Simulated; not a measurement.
Valence configurations of the seaborgium ion Sg+ (all share [Rn]). All-electron calculation, Dirac Kohn-Sham, PBEsol, spin-unpolarised, spherical densities, point nucleus; open shells are shared between the two j in proportion to 2j + 1. Program: a radial shooting solver on a logarithmic mesh with Libxc functionals. Energies are relative to 5f14 6d3 7s2; eigenvalues in eV.

5f14 6d3 7s2: E (eV) 0.000; e(5f5/2) -40.365; e(5f7/2) -36.663; e(6d3/2) -12.860; e(6d5/2) -11.260
5f14 6d3 7p2: E (eV) 14.869; e(5f5/2) -43.966; e(5f7/2) -40.261; e(6d3/2) -15.770; e(6d5/2) -14.038; e(7p1/2) -10.579
5f14 6d3 7s1 7p1: E (eV) 7.308; e(5f5/2) -42.206; e(5f7/2) -38.503; e(6d3/2) -14.363; e(6d5/2) -12.696; e(7p1/2) -9.690
5f14 6d4 7s1: E (eV) 2.568; e(5f5/2) -38.785; e(5f7/2) -35.087; e(6d3/2) -11.882; e(6d5/2) -10.364
5f13.5 6d3.5 7s2: E (eV) 13.733; e(5f5/2) -43.253; e(5f7/2) -39.488; e(6d3/2) -13.542; e(6d5/2) -11.835
5f14 6d2 7s2 7p1: E (eV) 5.390; e(5f5/2) -43.944; e(5f7/2) -40.236; e(6d3/2) -15.431; e(6d5/2) -13.678; e(7p1/2) -10.134
5f12 6d3 7s2 7p2: E (eV) 78.292; e(5f5/2) -59.565; e(5f7/2) -55.598; e(6d3/2) -21.064; e(6d5/2) -18.738; e(7p1/2) -12.124
5f13 6d4 7s2: E (eV) 28.588; e(5f5/2) -46.148; e(5f7/2) -42.320; e(6d3/2) -14.210; e(6d5/2) -12.398
5f13 6d3 7s1 7p2: E (eV) 43.339; e(5f5/2) -51.608; e(5f7/2) -47.772; e(6d3/2) -18.346; e(6d5/2) -16.320; e(7p1/2) -11.351
5f14 6d3.5 7s1.5: E (eV) 1.245; e(5f5/2) -39.558; e(5f7/2) -35.859; e(6d3/2) -12.361; e(6d5/2) -10.802

NIST lists [Rn] 5f14 6d3 7s2 as the ground configuration; this level of theory agrees among the configurations tried. The energies are those of spherical spin-averaged densities, not of single terms.

Timing: 10 timed runs behind this needed 0.37 to 0.42 s of wall time each (median 0.4 s), on one thread (processor not recorded).
